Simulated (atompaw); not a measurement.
**Plane-wave convergence, PAW (atompaw) potential for Cl**

atompaw 4.2.0.5 input, output lines left out:

```
Cl 17
GGA-PBE scalarrelativistic loggrid 1500 logderivrange -5 5 251
3 3 0 0 0 0
3 1 3
0 0 0
c
c
v
c
v
1
1.10 1.10 0.80 0.75
y
1.9
n
y
-1.35
n
custom rrkj vanderbiltortho besselshape
2 0 troulliermartins
1.10
1.10
1.10
1.10
```

The pseudo-atom Hamiltonian at the reference potential is diagonalised in spherical Bessel functions j_l(qr) that vanish at 20 bohr, with q² up to the cutoff. All-electron valence levels (Ry): 3s -3.3013, 3p -2.3288.

Problem. How do the lowest levels (Ry) of each channel move with the cutoff, and are there ghosts?

Solution.

| cutoff (Ry) | s #1 | s #2 | p #1 | p #2 | d #1 | f #1 | Σ f·Δε (mRy) |
| --- | --- | --- | --- | --- | --- | --- | --- |
| 8 | -3.2979 | -0.9360 | -2.2354 | -0.6671 | -0.8055 | -0.2797 | 287.5 |
| 15 | -3.3119 | -0.9364 | -2.3241 | -0.6928 | -0.8875 | -0.2802 | 35.1 |
| 25 | -3.3174 | -1.0453 | -2.3254 | -0.6934 | -0.9426 | -0.2802 | 42.1 |
| 45 | -9.5380 | -3.3003 | -2.3285 | -0.6936 | -0.9872 | -0.2803 | 3.4 |
| 60 | -12.0133 | -3.3011 | -2.3454 | -2.3070 | -1.0032 | -0.2803 | 50.3 |
| 90 | -13.5549 | -3.3013 | -5.4661 | -2.3288 | -1.0179 | -0.2803 | 0.4 |
| 400 | -13.9658 | -3.3014 | -6.2939 | -2.3289 | -1.0266 | -0.2803 | 0.0 |

Result: ghost states, extra bound levels that the all-electron valence spectrum of the same l lacks: s at -190.0 eV, p at -85.6 eV (a true bound ghost makes a file unfit for plane-wave use); 10 mRy is reached at 70 Ry and 1 mRy at 70 Ry.

Cost: the atompaw run behind this took 0.52 s of wall time on one thread (processor not recorded).
